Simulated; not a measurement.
Consider the cleavage of the Sn–B bond: `F[SiH2][BH][SnH3]` + `N=C=O` → `O=C=[N][SnH3]` + `B[SiH2]F`.

Isolated molecules relaxed with PBE0-D4/def2-TZVP; ΔE leaves out vibrations. CCSD(T)/CBS adds triple-zeta CCSD(T) − MP2 to the extrapolated MP2 energy (def2 sets, frozen cores). This one scheme is used for every species. Functionals use def2-TZVPP. B3LYP here is the variant with VWN-RPA as its local correlation; programs differ in this. HSE06 is defined as in plane-wave codes. def2 core potentials past Kr. For Sn outer-core shells are correlated without core-valence functions, which leaves a few kJ/mol of doubt a bond. One conformer a species, not always the lowest.

| level | ΔE (eV) |
| --- | --- |
| r2SCAN-D4 | -0.38 |
| B97M-V | -0.45 |
| HSE06-D4 | -0.34 |
| B3LYP | -0.47 |

(1) What does CCSD(T)/CBS give? (An estimate is asked.)

Largest T1 diagnostic among the species: 0.018.

Answers

(1) The calculation gave: -0.45 eV. The listed levels differ from it by 0.07, 0.00, 0.11, -0.02 eV.

From PBE to PBE0 (25 % exact exchange), in def2-TZVPP and without D4, ΔE moves by −0.08 eV. In def2-TZVPP, CCSD(T) changes the Hartree–Fock value by +0.29 eV (the triples alone add +0.03 eV) and MP2 changes it by +0.24 eV. Leaving LDA and LC-ωPBE aside and taking each functional with its dispersion term where it has one, the values, not all of them listed here, spread over 0.27 eV, from BHLYP-D4 to PBE-D4. LDA lies +0.12 eV from PBE without D4.

CCSD(T)/CBS has its own doubt, a few kJ/mol and more with outer-core shells, so smaller differences from it don't rank the levels.

Wall-clock times of runs on species here (4 to 10 atoms): PBE-D4/def2-TZVPP single point (4 runs), 1.1 to 1.9 s each; LC-wPBE/def2-TZVPP single point (3 runs), 1.1 to 2.2 s each; B97M-V/def2-TZVPP single point (4 runs), 3.2 to 6.5 s each; PBE0-D4/def2-TZVP vibrational analysis (4 runs), 16 s to 2.1 min each. They ran on 2 to 4 threads of various Arm Neoverse and Intel Xeon processors (where recorded). Some hosts were shared, so the times are rough. The program was a development build.
